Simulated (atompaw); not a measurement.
## Pseudopotential generation for Pu (Z = 94): PAW (atompaw), PBE, scalar-relativistic.

plutonium (Pu), PAW, made with atompaw 4.2.0.5 (PBE, scalar-relativistic). Core [Rn], reference 5f6 6d0 7s2 7p0. Waves: 7s (bound): rc 3.00 bohr; 7s channel at 2.45 Ry: rc 3.00 bohr; 7p (bound, empty): rc 3.00 bohr; 7p channel at 3.5 Ry: rc 3.00 bohr; 6d (bound, empty): rc 3.00 bohr; 6d channel at 0.35 Ry: rc 3.00 bohr; 5f (bound): rc 3.00 bohr; 5f channel at 2 Ry: rc 1.00 bohr. Local part: troulliermartins scheme with l = 4 at 0 Ry, radius 2.95 bohr. Core correction: smooth core density matched at 2.30 bohr. Augmentation charge: besselshape compensation charge, radius 2.75 bohr; PAW radius 3.00 bohr; waves and projectors: custom rrkj gramschmidtortho.

**Question.** Does the generator finish with these settings?

**Answer.** No. atompaw 4.2.0.5 stopped with "atompaw: The overlap operator has at least one negative eigenvalue!": the overlap operator built from these waves and projectors is not positive definite.

Time and hardware: the atompaw run behind this lasted 14 s of wall time on one thread (processor not recorded).
